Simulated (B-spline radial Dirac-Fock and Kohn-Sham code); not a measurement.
**Auger parameter of bohrium: the N7 level and its strongest N7-OO line**

The computed values come from a B-spline atomic structure program: Dirac-Fock energy differences between relaxed states, corrected for Breit and QED terms. The modified Auger parameter α′ is the binding energy plus the kinetic energy of the Auger electron; it does not depend on the energy zero. For free ions it tends to fall with charge, since less charge screens the final holes.

```
species  configuration  binding 4f7/2 (eV)  Auger line  kinetic (eV)  α′ (eV)
   Bh⁴⁺  [Rn] 5f14 6d3               849.5    O4O5 J=4         280.8   1130.3
   Bh⁵⁺  [Rn] 5f14 6d2               864.3    O4O5 J=4         265.4   1129.7
   Bh⁶⁺  [Rn] 5f14 6d1               879.9    O4O5 J=4         249.4   1129.3
   Bh⁷⁺      [Rn] 5f14               896.3    O4O5 J=4         232.7   1129.1
```

One of the runs behind this took 41 s of wall time on one thread of Intel Xeon 6975P-C (Granite Rapids). The host was shared with other jobs, which can slow a run.
